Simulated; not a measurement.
`[OH][AlH]/[CH]=C/F` + `FBS` → `[OH][AlH][S]BF` + `C=CF`  (ligand exchange at the Al–C bond)

Program: an electronic-structure code. Geometries: PBE0-D4/def2-TZVP. ΔE: electronic, gas phase. CBS: MP2 limit from def2 TZ/QZ plus the TZ coupled-cluster correction, frozen cores. This one scheme is used for every species. DFT in def2-TZVPP. Each species was taken in one conformer, which may not be the lowest. Close contacts that the SMILES don't draw, and that count in the energies: F···Al 2.04 Å in `[OH][AlH][S]BF`.

`[OH][AlH]/[CH]=C/F`:

Z-matrix (Å, degrees):
```
Al
C 1 1.922
O 1 1.699 2 114.3
H 1 1.582 2 124.8 3 180.0
C 2 1.325 1 118.8 3 -0.2
H 2 1.088 1 124.6 3 179.9
H 3 0.955 1 123.8 2 180.0
F 5 1.339 2 123.2 1 -180.0
H 5 1.086 2 125.9 1 0.0
```

`FBS`:

Z-matrix (Å, degrees):
```
B
F 1 1.322
S 1 1.794 2 117.9
H 1 1.194 2 119.5 3 -180.0
H 3 1.342 1 94.9 2 180.0
```

`[OH][AlH][S]BF`:

Z-matrix (Å, degrees):
```
Al
S 1 2.279
B 1 2.549 2 42.0
O 1 1.689 2 117.9 3 103.4
F 1 2.035 2 75.5 3 1.1
H 1 1.567 2 119.4 3 -97.2
H 3 1.186 1 167.8 2 -174.0
H 4 0.955 1 125.0 2 -12.1
```

`C=CF`:

Z-matrix (Å, degrees):
```
C
C 1 1.316
H 1 1.081 2 119.2
H 1 1.082 2 121.6 3 -180.0
F 2 1.336 1 122.3 3 180.0
H 2 1.084 1 125.7 3 0.0
```

```
             level  ΔE (kJ/mol)  difference from CCSD(T)/CBS
         revPBE-D4        -92.4                         12.5
        r2SCANh-D4       -102.1                          2.8
           ωB97M-V       -101.0                          3.9
          PBE-QIDH       -102.5                          2.4
               PBE        -92.9                         12.0
            revPBE        -88.7                         16.2
             BHLYP        -93.3                         11.6
     CCSD/def2-SVP       -102.7                          2.2
SCS-MP2/def2-TZVPP        -99.5                          5.4
    CCSD/CBS(def2)       -102.7                          2.2
       CCSD(T)/CBS       -104.9                            0
```

Problem. What do rigid-rotor, harmonic-oscillator terms from PBE0-D4/def2-TZVP frequencies (298.15 K, 1 bar) make of the CCSD(T)/CBS value? (Estimate.)

Solution. Computed: ΔZPE = +6.5 kJ/mol, ΔH = -99.1 kJ/mol, ΔS = -14 J/(mol·K), ΔG = -94.8 kJ/mol.

Largest T1 diagnostic among the species: 0.014.

Leaving LDA and LC-ωPBE aside and taking each functional with its dispersion term where it has one, the values, not all of them listed here, spread over 15.1 kJ/mol, from r2SCAN0-D4 to BLYP-D4. LDA lies −7.8 kJ/mol from PBE without D4. The D4 term adds −3.4 kJ/mol with B3LYP and −1.7 kJ/mol with PBE0; it sums over pairs of atoms, weighted by their polarisabilities, and B3LYP, whose exchange is more repulsive, gets the larger term. From PBE to PBE0 (25 % exact exchange), in def2-TZVPP and without D4, ΔE moves by −4.1 kJ/mol.

B3LYP here is the variant with VWN-RPA as its local correlation; programs differ in this.

CCSD(T)/CBS has its own doubt, a few kJ/mol and more with outer-core shells, so smaller differences from it don't rank the levels.

Wall times of runs on species here (5 to 9 atoms): BLYP-D4/def2-TZVPP single point (4 runs), 0.55 to 3.5 s each; PBE-D4/def2-TZVPP single point (4 runs), 0.7 to 3.8 s each; LC-wPBE/def2-TZVPP single point (2 runs), 2.9 to 3.9 s each; r2SCANh-D4/def2-TZVPP single point (4 runs), 1.2 to 8.5 s each; PBE0-D4/def2-TZVP relaxation (4 runs), 3.8 to 62 s each; PBE0-D4/def2-TZVP vibrational analysis (4 runs), 15 s to 2.9 min each. They ran on 2 threads of Arm Neoverse V1 or Arm Neoverse V2 (where recorded). Some hosts were shared, so the times are rough. The program was a development build.
